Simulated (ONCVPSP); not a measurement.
Pseudopotential generation for dysprosium (Dy): ONCV, LDA (Perdew-Zunger), scalar-relativistic.

ONCVPSP 4.0.1 was run on this input:

```
# ATOM AND REFERENCE CONFIGURATION
# atsym  z   nc   nv     iexc    psfile
  Dy 66.00    8    5        3      upf
#
#   n    l    f
    1    0    2.00
    2    0    2.00
    2    1    6.00
    3    0    2.00
    3    1    6.00
    3    2   10.00
    4    0    2.00
    4    1    6.00
    4    2   10.00
    4    3   10.00
    5    0    2.00
    5    1    6.00
    6    0    1.50
#
# PSEUDOPOTENTIAL AND OPTIMIZATION
# lmax
    3
#
#   l,   rc,      ep,       ncon, nbas, qcut
    0    2.40    0.00    3    8    6.40
    1    2.05    0.00    4    7    7.60
    2    0.75    0.00    4    9   18.70
    3    1.40    0.00    4    8   14.00
#
# LOCAL POTENTIAL
# lloc, lpopt,  rc(5),   dvloc0
    4    5    0.60    2.00
#
# VANDERBILT-KLEINMAN-BYLANDER PROJECTORs
# l, nproj, debl
    0    2    0.90
    1    2    3.60
    2    2    3.70
    3    3    3.80
#
# MODEL CORE CHARGE
# icmod, fcfact, rcfact
    2    0.40    1.05
#
# LOG DERIVATIVE ANALYSIS
# epsh1, epsh2, depsh
   -7.00    5.00    0.04
#
# OUTPUT GRID
# rlmax, drl
    6.00    0.01
#
# TEST CONFIGURATIONS
# ncnf
    4
# nvcnf
#   n    l    f
    5
    4    2   10.00
    4    3   10.00
    5    0    2.00
    5    1    6.00
    6    0    2.00
#
    5
    4    2   10.00
    4    3   10.00
    5    0    2.00
    5    1    6.00
    6    0    1.00
#
    5
    4    2   10.00
    4    3   10.00
    5    0    2.00
    5    1    6.00
    6    0    0.00
#
    5
    4    2   10.00
    4    3   11.00
    5    0    2.00
    5    1    6.00
    6    0    0.00
#
```

Command:

```bash
oncvpsp.x < Dy.dat > Dy.out
```

Resulting log (shortened: citation, most of the input echo, consistency checks and plot data are left out):

```
[... start of the log left out ...]
   3   2       -5.731736       -5.731254    787.92

   4   3       -0.236100       -0.234432    249.73

 Testing for highly-localized positive-energy ghosts
       l    <radius>/rc     E Basis Diag.   E Cutoff

       0        0.946932        1.704636     45.70  WARNING - GHOST(+)

       3        0.966112      150.232678    249.73  WARNING - GHOST(+)

Test configuration 0

   n   l     f        eae           eps        diff
   1   0  2.0000-1970.37101900
   2   0  2.0000 -328.24840501
   2   1  6.0000 -291.37998188
   3   0  2.0000  -73.13286177
   3   1  6.0000  -61.81586507
   3   2 10.0000  -47.23554912
   4   0  2.0000  -14.53519197
   4   1  6.0000  -10.80766015
   4   2 10.0000   -5.73176434   -5.73173606    2.83D-05
   4   3 10.0000   -0.23610199   -0.23610015    1.84D-06
   5   0  2.0000   -1.91820767   -1.91820713    5.41D-07
   5   1  6.0000   -1.05106729   -1.05106895   -1.66D-06
   6   0  1.5000   -0.23620238   -0.23620105    1.33D-06

    Total energies and differences
      AE_ref= -1.21492636D+04  AE_tst= -1.21492636D+04  dif=  0.00D+00
      PS_ref= -4.52125330D+02  PS_tst= -4.52125330D+02  dif= -4.15D-12
      PSP excitation error=  4.15D-12

Test configuration 1

sratom123: lschfb convergence ERROR n,l,iter=   4   3   4
```

The run stopped because the all-electron bound-state solver failed for one shell.

The run took about 4.6 s on one core of a shared server CPU.
